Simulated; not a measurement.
The multiplicity was assumed; other spin states weren't computed. The geometry has Ih symmetry (within 0.05 Å) and had no frequency check at the DFT level, so a distortion to lower symmetry isn't ruled out.

**Al12Si (charge 0, multiplicity 1)**

Computed with CAM-B3LYP-D3(BJ)/def2-SVPD // B3LYP-D3(BJ)/def2-SVP.

* **HOMO**: -6.46 eV
* **dipole moment**: 0.00 D
* **LUMO**: -1.85 eV
* **HOMO–LUMO gap**: 4.62 eV
* **total energy**: -87016.06 eV
* **cost**: about 90 core-seconds (a rough figure)

```xyz
13

Si     0.0004    -0.0001     0.0001
Al    -1.2622     2.0306     1.1436
Al     0.8304     2.4313    -0.6522
Al    -0.8331    -2.4304     0.6508
Al     1.6052    -1.4246     1.5550
Al    -1.6050     1.4234    -1.5555
Al     1.3383     1.3327     1.8596
Al    -0.7844    -0.3531     2.5069
Al     1.2635    -2.0307    -1.1423
Al    -1.3382    -1.3330    -1.8593
Al     0.7851     0.3511    -2.5071
Al     2.6038     0.2976    -0.3969
Al    -2.6035    -0.2946     0.3975
```
